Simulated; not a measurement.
Results of a calculation; reference values are marked as such.
All-electron atom: the thorium ion Th51+ in [Kr] 4d3. Level of theory: non-relativistic Kohn-Sham, PBE, spin-polarised, spherical densities, point nucleus; open shells are filled with parallel spins first (spin-orbit coupling, left out, can overturn this in heavy ions); relativity is left out, which matters for an element this heavy (a radial shooting solver on a logarithmic mesh with Libxc functionals).

Unscreened Slater integrals over Kohn-Sham orbitals (hartree). They are taken over the spin-up orbitals.

F0(4d,4d): 2.8068
F2(4d,4d): 1.4330
F4(4d,4d): 0.97921
F0(4d,4p): 2.7405
F2(4d,4p): 1.3990
G1(4d,4p): 1.6799
G3(4d,4p): 1.0931
F0(4d,4s): 2.7175
G2(4d,4s): 1.2736
F0(4d,3d): 3.5757
F2(4d,3d): 1.0891
F4(4d,3d): 0.55246
G0(4d,3d): 0.33692
G2(4d,3d): 0.43796
G4(4d,3d): 0.34865
F0(4p,4p): 2.6895
F2(4p,4p): 1.4026
F0(4p,4s): 2.6684
G1(4p,4s): 1.7889
F0(4p,3d): 3.4173
F2(4p,3d): 0.97510
G1(4p,3d): 0.31367
G3(4p,3d): 0.31728
F0(4s,4s): 2.6499
F0(4s,3d): 3.3577
G2(4s,3d): 0.29525
F0(3d,3d): 6.3761
F2(3d,3d): 3.2913
F4(3d,3d): 2.1277

Derived for the open shells (J is the average intra-shell exchange parameter used in DFT+U). 4d: Racah B = F2/49 - 5 F4/441 = 0.01814 hartree, C = 35 F4/441 = 0.07771 hartree, C/B = 4.28, F4/F2 = 0.683, J = (F2 + F4)/14 = 0.1723 hartree.

Cost: the calculation behind this needed 0.13 s (wall time) on one thread (processor not recorded).
